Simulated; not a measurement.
The same ligand exchange along the group O, S, Se.

Program: an electronic-structure code. Geometries: PBE0-D4/def2-TZVP. ΔE: electronic, gas phase. CCSD(T)/CBS is the MP2 limit (def2-TZVPP, def2-QZVPP) plus CCSD(T) − MP2 in def2-TZVPP, frozen cores. This one scheme is used for every species. DFT in def2-TZVPP. For Se outer-core shells are correlated without core-valence functions, which leaves a few kJ/mol of doubt a bond. Scalar relativity is left out up to krypton. Each species was taken in one conformer, which may not be the lowest.

| reaction | CCSD(T)/CBS(def2) (eV) |
| --- | --- |
| `CC(=N)O` + H₂O → hydrogen peroxide + `CC=N` | 3.59 |
| `CC(=N)S` + H₂S → `SS` + `CC=N` | ? |
| `CC(=N)[SeH]` + H₂Se → `[SeH][SeH]` + `CC=N` | -0.18 |

(1) Fill in the missing values. (An estimate is asked.)

Largest T1 diagnostic: 0.013, for `CC(=N)S`.

Answers

(1) Computed: `CC(=N)S` + H₂S → `SS` + `CC=N`: +0.27 eV.

Wall-clock times of runs on species here: PBE0-D4/def2-TZVP vibrational analysis (10 runs), 0.8 to 94 s each. They ran on 2 to 4 threads of various AMD EPYC and Arm Neoverse processors (where recorded). Some shared hosts; development build.
